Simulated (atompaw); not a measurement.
# What one change does to a pseudopotential (radium (Ra), PAW (atompaw))

* Element: radium
* Generator: atompaw 4.2.0.5
* Type: PAW
* Functional: LDA (PW92)
* Relativity: scalar-relativistic
* Frozen core: [Xe] 4f14 5d10
* Valence charge: 10
* Reference configuration: 6s2 6p6 6d0 7s2 7p0
* Partial waves: 6s (bound); 7s (bound); 6p (bound); 7p (bound, empty); 6d (bound, empty); 6d channel at 1 Ry
* Local potential: troulliermartins scheme with l = 3 at 0 Ry, radius 2.15 bohr
* Core correction: smooth core density matched at 1.65 bohr
* Augmentation charge: sinc compensation charge, radius 2.80 bohr; PAW radius 3.00 bohr; waves and projectors: bloechl

All-electron outer shells of the reference configuration (LDA (PW92), scalar-relativistic, ld1.x):

```
shell  level (eV)  outermost node (bohr)  outermost maximum (bohr)
   5p     -159.61                   0.43                      0.77
   5d      -69.26                   0.46                      0.88
   6s      -35.19                   0.86                      1.51
   6p      -16.70                   0.98                      1.84
   7s       -3.42                   1.99                      4.00
   6d       -1.43                   1.22                      3.03
   7p       -1.06                   2.56                      5.74
```

Change: local potential troulliermartins scheme with l = 3 at 0 Ry, radius 2.94 bohr.

Cutoffs: the cutoffs (Ry, on a coarse ladder) from which the occupation-weighted sum of valence levels, in a spherical-Bessel basis at the reference potential, stays within 10 and 1 mRy of its value at 400 Ry; they do not see the model core or the augmentation charge, which bear on the density cutoff.

What does the change do?

The potential gets softer (70 Ry and 90 Ry → 35 Ry and 45 Ry); the bound ghosts move from d, p, s to s. A state that the projectors do not describe sees the local part alone, so a deeper or shallower local part can create or remove a ghost.

| quantity | base | changed |
| --- | --- | --- |
| cutoff, loose | 70 Ry | 35 Ry |
| cutoff, tight | 90 Ry | 45 Ry |
| loose cutoff by channel (10 mRy a level) | s 60 Ry, p 35 Ry | s 25 Ry, p 18 Ry |
| bound ghosts | s, p, d | s |
| s: phases at 3.02 bohr within 0.05 rad from the reference energy up to (Ry; the scan ends near 5) | 0.3 | 0.4 |
| p: phases at 3.02 bohr within 0.05 rad from the reference energy up to (Ry; the scan ends near 5) | 1.2 | 1.1 |
| d: phases at 3.02 bohr within 0.05 rad from the reference energy up to (Ry; the scan ends near 5) | 3.3 | 3.2 |
| lowest overlap eigenvalue by channel | s 0.00, p 0.04, d 0.01 | s 0.19, p 0.32, d 0.02 |

 A true bound ghost makes a file unfit for plane-wave use even where its test errors are small: the radial tests pick states by their node count and pass the ghost by. The cutoffs see the waves, projectors and local potential, not the compensation charge or the core.

Of two timed runs behind this, the shorter needed 9.5 s of wall time and the longer 9.7 s, on one thread (processor not recorded).
